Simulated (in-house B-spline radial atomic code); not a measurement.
Successive ionisation energies of francium; each step leads to the configuration of the next row (after the last: [Xe] 4f14 5d8). Dirac energy differences include first-order Breit, QED and recoil terms. NIST's values go from ground level to ground level; the uncertainty of those that are theory runs from under 0.1 % in few-electron ions to several per cent in heavy many-electron ones. Computed with an all-electron radial atomic-structure program (B-spline basis): Dirac-Hartree-Fock, average of the configuration, finite nuclei.

```json
{"ion": "Fr6+", "configuration": "[Xe] 4f14 5d10 6s2 6p1", "ionisation energy (eV)": "75.14", "tabulated value (eV)": "80", "tabulated kind": "tabulated theory", "computed minus tabulated (eV)": "-4.86", "highest orbital": "6p3/2", "largest mean radius (bohr)": "1.9631"}
{"ion": "Fr7+", "configuration": "[Xe] 4f14 5d10 6s2", "ionisation energy (eV)": "?", "tabulated value (eV)": "?", "tabulated kind": "tabulated theory", "computed minus tabulated (eV)": "?", "highest orbital": "?", "largest mean radius (bohr)": "?"}
{"ion": "Fr8+", "configuration": "[Xe] 4f14 5d10 6s1", "ionisation energy (eV)": "120.44", "tabulated value (eV)": "120", "tabulated kind": "tabulated theory", "computed minus tabulated (eV)": "0.44", "highest orbital": "6s1/2", "largest mean radius (bohr)": "1.5906"}
{"ion": "Fr9+", "configuration": "[Xe] 4f14 5d10", "ionisation energy (eV)": "?", "tabulated value (eV)": "?", "tabulated kind": "tabulated theory", "computed minus tabulated (eV)": "?", "highest orbital": "?", "largest mean radius (bohr)": "?"}
{"ion": "Fr10+", "configuration": "[Xe] 4f14 5d9", "ionisation energy (eV)": "202.95", "tabulated value (eV)": "200", "tabulated kind": "tabulated theory", "computed minus tabulated (eV)": "2.95", "highest orbital": "5d5/2", "largest mean radius (bohr)": "0.99071"}
```

Problem. Fill in the row of Fr7+.

Solution. ionisation energy (eV): 105.73; tabulated value (eV): 106; computed minus tabulated (eV): -0.27; highest orbital: 6s1/2; largest mean radius (bohr): 1.6217.

Problem. Fill in the row of Fr9+.

Solution. ionisation energy (eV): 181.08; tabulated value (eV): 179; computed minus tabulated (eV): 2.08; highest orbital: 5d5/2; largest mean radius (bohr): 1.0072.

Problem. Where is the largest jump?

Solution. From Fr8+ to Fr9+, by a factor of 1.50 (120.44 to 181.08 eV); the highest orbital goes from 6s1/2 to 5d5/2.

Where a p, d or f electron is removed, the computed value is a mean over both j, so it misses the tabulated one by a part of the spin-orbit splitting; averaging over terms and missing correlation add to the gap, relatively most at low charge.

Run times: 6 timed runs behind this took 1.2 to 2.3 s of wall time each (median 1.6 s), on one thread (processor not recorded).
